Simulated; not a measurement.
Reactions of C$_{4}$H$_{7}$N (`C=CC(C)=N`).

Program: an electronic-structure code. Geometries: PBE0-D4/def2-TZVP. ΔE: electronic, gas phase. CCSD(T)/CBS is the MP2 limit (def2-TZVPP, def2-QZVPP) plus CCSD(T) − MP2 in def2-TZVPP, frozen cores. This one scheme is used for every species. DFT in def2-TZVPP. For Ge outer-core shells are correlated without core-valence functions, which leaves a few kJ/mol of doubt a bond. Scalar relativity is left out up to krypton. Each species was taken in one conformer, which may not be the lowest.

```tsv
reaction	CCSD(T)/CBS(def2) (kcal/mol)
`C=CC(C)=N` + `BO` → `CC(=N)BO` + ethylene	-3.9
`C=CC(C)=N` + H₂ → `CC=N` + ethylene	-6.6
`C=CC(C)=N` + `OC(F)F` → `C=CC(O)(F)F` + `CC=N`	2.5
`C=CC(C)=N` + `[AlH2][GeH3]` → `[CH3][AlH][GeH3]` + `C=CC=N`	?
`C=CC(C)=N` → `CC#CNC`	?
`C=CC(C)=N` + `BN` → `BNC=C` + `CC=N`	6.9
`C=CC(C)=N` + `NB(F)F` → `CNB(F)F` + `C=CC=N`	13.9
```

Fill in the missing values. (An estimate is asked.)

The program gave: `C=CC(C)=N` + `[AlH2][GeH3]` → `[CH3][AlH][GeH3]` + `C=CC=N`: -5.4 kcal/mol; `C=CC(C)=N` → `CC#CNC`: +27.2 kcal/mol.

Largest T1 diagnostic: 0.014, for `BO`.

Wall times of runs on species here: PBE0-D4/def2-TZVP vibrational analysis (12 runs), 0.15 s to 2.9 min each. They ran on 2 to 4 threads of various AMD EPYC and Arm Neoverse processors (where recorded). Some shared hosts; development build.
